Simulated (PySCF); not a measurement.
# Adding and removing an electron: BAt

PBE0; basis B def2-SVP, At def2-SVP with ECP60; scalar-relativistic core potentials; PySCF 2.14. Neutral (UKS): singlet (closed shell), Re = 2.232 Å, ωe = 549 cm⁻¹, De = 3.44 eV, HOMO -7.06 eV, LUMO -2.34 eV.

BAt⁺ (UKS): doublet (σ ↑), Re = 2.058 Å, ωe = 737 cm⁻¹. The energies at the minima are -287.18691 hartree for BAt and -286.86002 for BAt⁺.

(1) Work out the adiabatic ionisation energy, without and with harmonic zero-point energies (1 hartree = 27.2114 eV, 1 eV = 8065.5 cm⁻¹), and the change of the bond length.

These are scalar-relativistic numbers at best; spin–orbit coupling would shift them, the dissociation energy most. States were picked by a PBE0 search and need not be the measured ground states.

Results:

(1) At PBE0: 0.32689 hartree = 8.895 eV between the minima; the zero-point term (737.0 − 549.0)/2 cm⁻¹ = +0.012 eV makes it 8.907 eV. Re changes by -17.4 pm against the neutral. Minus the HOMO energy is 7.06 eV, -1.84 eV from the value between the minima; self-interaction puts the Kohn–Sham level too high, less so with exact exchange. The electron leaves a σ orbital, and the shorter bond of the ion fits an antibonding orbital, or a change in how ionic the bond is.
